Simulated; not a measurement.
Computed with PBE0-D3(BJ)/def2-TZVP. In this run the bonds changed from the drawn structure C1[SiH]=[SiH]1. No frequencies were computed at this level; a stability line speaks of the orbitals, not of the geometry.

Input:
```yaml
crystal:
  periodic: [false, false, false]
  atoms:
    - { symbol: C, position_ang: [0.760304, -0.031996, -0.233014] }
    - { symbol: Si, position_ang: [-0.348008, -1.412457, -0.040881] }
    - { symbol: Si, position_ang: [-0.462542, 1.147571, -0.766135] }
    - { symbol: H, position_ang: [1.279543, 0.251154, 0.68446] }
    - { symbol: H, position_ang: [1.562863, -0.200068, -0.953038] }
    - { symbol: H, position_ang: [-1.330805, -1.335704, 1.067542] }
    - { symbol: H, position_ang: [-1.461356, 1.581501, 0.241067] }
basis:
  gaussian: { orbitals: def2-tzvp }
hamiltonian:
  xc: pbe0
  dispersion: d3bj
relax:
  max_steps: 150
```

Output:

```
Functional definition: PBE0
892 factors; their error is unknown
mean field evaluation 1: about -16838.5215 eV, gradient 5.4e1 eV
mean field evaluation 2: about -16831.0356 eV, gradient 6.9e1 eV
mean field evaluation 4: about -16845.1361 eV, gradient 2.0e0 eV
mean field evaluation 8: about -16845.1517 eV, gradient 6.4e-2 eV
mean field evaluation 16: about -16845.2146 eV, gradient 6.3e-5 eV
mean field evaluation 32: about -16845.1697 eV, gradient 3.2e0 eV
mean field -16845.21463736 eV, -619.0502198262 hartree, gradient 1.7e-6 eV, S^2 0.000000; 3 other end points of the search recorded, 0 dependent functions left out
reference -16845.21466459 eV, -619.0502208271 hartree; 19, 19 occupied and 110, 110 virtual orbitals, 892 factors
relax step   1: F+E_penalty+E_count = -16845.37062122 eV  Δ(F+E_penalty+E_count) = +0.000e0 eV  max|allowed force component| = 4.485e0 eV/Å  Δτ_max = 0.0000 Å  (119 SCF iters, accepted)
these checks for a lower state are left out or cut short: starts, cluster_reference, orbital_swaps, neighbouring_geometries, increment
892 factors; their error is unknown
mean field -16846.42541729 eV, -619.0947151682 hartree, gradient 7.2e-6 eV, S^2 0.000000; 0 other end points of the search recorded, 0 dependent functions left out
reference -16846.42544470 eV, -619.0947161756 hartree; 19, 19 occupied and 110, 110 virtual orbitals, 892 factors
relax step   2: F+E_penalty+E_count = -16846.58451756 eV  Δ(F+E_penalty+E_count) = -1.214e0 eV  max|allowed force component| = 1.258e0 eV/Å  Δτ_max = 0.1914 Å  (35 SCF iters, accepted)
these checks for a lower state are left out or cut short: starts, cluster_reference, orbital_swaps, neighbouring_geometries, increment
892 factors; their error is unknown
mean field -16846.62646465 eV, -619.1021035224 hartree, gradient 9.2e-6 eV, S^2 0.000000; 0 other end points of the search recorded, 0 dependent functions left out
reference -16846.62649257 eV, -619.1021045486 hartree; 19, 19 occupied and 110, 110 virtual orbitals, 892 factors
relax step   3: F+E_penalty+E_count = -16846.78395944 eV  Δ(F+E_penalty+E_count) = -1.994e-1 eV  max|allowed force component| = 5.257e-1 eV/Å  Δτ_max = 0.1678 Å  (31 SCF iters, accepted)
these checks for a lower state are left out or cut short: starts, cluster_reference, orbital_swaps, neighbouring_geometries, increment
892 factors; their error is unknown
mean field -16846.64837334 eV, -619.1029086518 hartree, gradient 6.5e-6 eV, S^2 0.000000; 0 other end points of the search recorded, 0 dependent functions left out
reference -16846.64840091 eV, -619.1029096650 hartree; 19, 19 occupied and 110, 110 virtual orbitals, 892 factors
relax step   4: F+E_penalty+E_count = -16846.80501596 eV  Δ(F+E_penalty+E_count) = -2.106e-2 eV  max|allowed force component| = 8.014e-1 eV/Å  Δτ_max = 0.2000 Å  (35 SCF iters, accepted)
these checks for a lower state are left out or cut short: starts, cluster_reference, orbital_swaps, neighbouring_geometries, increment
892 factors; their error is unknown
mean field evaluation 64: about -16846.6116 eV, gradient 2.3e-1 eV
mean field -16846.67399718 eV, -619.1038503108 hartree, gradient 2.2e-5 eV, S^2 0.000000; 0 other end points of the search recorded, 0 dependent functions left out
reference -16846.67402500 eV, -619.1038513330 hartree; 19, 19 occupied and 110, 110 virtual orbitals, 892 factors
relax step   5: F+E_penalty+E_count = -16846.83095307 eV  Δ(F+E_penalty+E_count) = -2.594e-2 eV  max|allowed force component| = 2.576e-1 eV/Å  Δτ_max = 0.1049 Å  (30 SCF iters, accepted)
these checks for a lower state are left out or cut short: starts, cluster_reference, orbital_swaps, neighbouring_geometries, increment
892 factors; their error is unknown
mean field -16846.69219941 eV, -619.1045192302 hartree, gradient 2.3e-5 eV, S^2 0.000000; 0 other end points of the search recorded, 0 dependent functions left out
reference -16846.69222716 eV, -619.1045202498 hartree; 19, 19 occupied and 110, 110 virtual orbitals, 892 factors
relax step   6: F+E_penalty+E_count = -16846.84970784 eV  Δ(F+E_penalty+E_count) = -1.875e-2 eV  max|allowed force component| = 5.487e-2 eV/Å  Δτ_max = 0.0672 Å  (31 SCF iters, accepted)
these checks for a lower state are left out or cut short: starts, cluster_reference, orbital_swaps, neighbouring_geometries, increment
892 factors; their error is unknown
mean field -16846.69314718 eV, -619.1045540601 hartree, gradient 6.9e-6 eV, S^2 0.000000; 0 other end points of the search recorded, 0 dependent functions left out
reference -16846.69317484 eV, -619.1045550768 hartree; 19, 19 occupied and 110, 110 virtual orbitals, 892 factors
relax step   7: F+E_penalty+E_count = -16846.85113844 eV  Δ(F+E_penalty+E_count) = -1.431e-3 eV  max|allowed force component| = 2.177e-2 eV/Å  Δτ_max = 0.0271 Å  (31 SCF iters, accepted)
these checks for a lower state are left out or cut short: starts, cluster_reference, orbital_swaps, neighbouring_geometries, increment
892 factors; their error is unknown
mean field -16846.69323119 eV, -619.1045571476 hartree, gradient 7.8e-6 eV, S^2 0.000000; 0 other end points of the search recorded, 0 dependent functions left out
reference -16846.69325885 eV, -619.1045581640 hartree; 19, 19 occupied and 110, 110 virtual orbitals, 892 factors
relax step   8: F+E_penalty+E_count = -16846.85135217 eV  Δ(F+E_penalty+E_count) = -2.137e-4 eV  max|allowed force component| = 1.331e-2 eV/Å  Δτ_max = 0.0163 Å  (31 SCF iters, accepted)
these checks for a lower state are left out or cut short: starts, cluster_reference, orbital_swaps, neighbouring_geometries, increment
892 factors; their error is unknown
mean field evaluation 96: about -16846.6932 eV, gradient 1.5e-5 eV
mean field -16846.69321739 eV, -619.1045566402 hartree, gradient 1.5e-5 eV, S^2 0.000000; 0 other end points of the search recorded, 0 dependent functions left out
reference -16846.69324504 eV, -619.1045576563 hartree; 19, 19 occupied and 110, 110 virtual orbitals, 892 factors
relax step   9: F+E_penalty+E_count = -16846.85139780 eV  Δ(F+E_penalty+E_count) = -4.563e-5 eV  max|allowed force component| = 2.076e-3 eV/Å  Δτ_max = 0.0031 Å  (25 SCF iters, accepted)
892 factors; their error is unknown
mean field -16846.69321739 eV, -619.1045566402 hartree, gradient 1.9e-5 eV, S^2 0.000000; 1 other end points of the search recorded, 0 dependent functions left out
reference -16846.69324504 eV, -619.1045576563 hartree; 19, 19 occupied and 110, 110 virtual orbitals, 892 factors
Total energy: -16846.85142545 eV, -619.1103706793 hartree
Atom 0 at     0.639357    -0.064086    -0.327144 Å, force    -0.002076     0.000448     0.001901 eV/Å
Atom 1 at    -0.240489    -1.703360    -0.007318 Å, force    -0.000883     0.000426     0.001042 eV/Å
Atom 2 at    -0.380151     1.420785    -0.892313 Å, force    -0.000869     0.000110     0.001133 eV/Å
Atom 3 at     0.857847     0.240521     0.713479 Å, force    -0.000427    -0.000453    -0.001527 eV/Å
Atom 4 at     1.540832    -0.193490    -0.926300 Å, force     0.001360     0.000027    -0.000118 eV/Å
Atom 5 at    -1.150849    -1.142128     1.085860 Å, force     0.001431     0.000097    -0.001321 eV/Å
Atom 6 at    -1.266549     1.441759     0.353737 Å, force     0.001464    -0.000655    -0.001110 eV/Å
Dipole moment:     0.177651     0.044580     0.129185 e Å
```

Cost: around 23 core-seconds (rough).
